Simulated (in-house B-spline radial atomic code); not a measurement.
## The astatine ion At⁺: [Xe] 4f14 5d10 6s1 (6p3/2)4 (10g7/2)1 (an excited or competing configuration)

Method: Dirac-Hartree-Fock, average of the jj configuration, Fermi nucleus of rms radius 5.53912 fm. Calculated with a radial B-spline atomic code at the basis-set limit.

Screening seen three ways: the hydrogenic charge with the same mean radius, Z_r = [3n² - l(l+1)]/(2<r>), the one with the same energy, Z_e = n√(-2ε), and Slater's rules. Values are occupation-weighted means over j. An effective charge above Z reflects the relativistic contraction of the inner shells.

```
shell  electrons    ε (eV)  <r> (bohr)    Z_r    Z_e  Slater
   1s          2    -96406     0.01529  98.11  84.18   84.70
   2s          2    -17651     0.06356  94.40  72.04   80.85
   2p          6    -15209      0.0582  85.91  66.87   80.85
   3s          2   -4398.2      0.1651  81.79  53.94   73.75
   3p          6   -3684.2      0.1671  74.81  49.37   73.75
   3d         10     -2900      0.1529  68.66  43.80   63.85
   4s          2   -1093.8      0.3629  66.13  35.86   57.25
   4p          6   -853.19      0.3857  59.64  31.68   57.25
   4d         10   -558.34      0.4053  51.81  25.62   45.85
   4f         14   -244.79      0.4169  43.17  16.97   34.45
   5s          2   -234.27      0.7971  47.05  20.75   27.35
   5p          6   -161.56      0.8941  40.82  17.23   27.35
   5d         10   -70.899       1.109  31.11  11.41   13.85
   6s          1   -44.806       1.908  28.31  10.89    8.30
   6p          4   -25.861       2.423  21.87   8.27    8.30
  10g          1  -0.54459       69.94   2.00   2.00       -
```

The least bound orbital is 10g7/2 at -0.5446 eV, and it is also the most diffuse (<r> = 69.94 bohr).

For the 1s electron the small component carries 10.6 % of the norm, the zero-frequency Breit interaction raises the level by 388.3 eV, self-energy by 255.9 eV, and vacuum polarisation lowers it by 57.18 eV.

The run behind this needed 9.4 s (wall time) on one thread (processor not recorded).
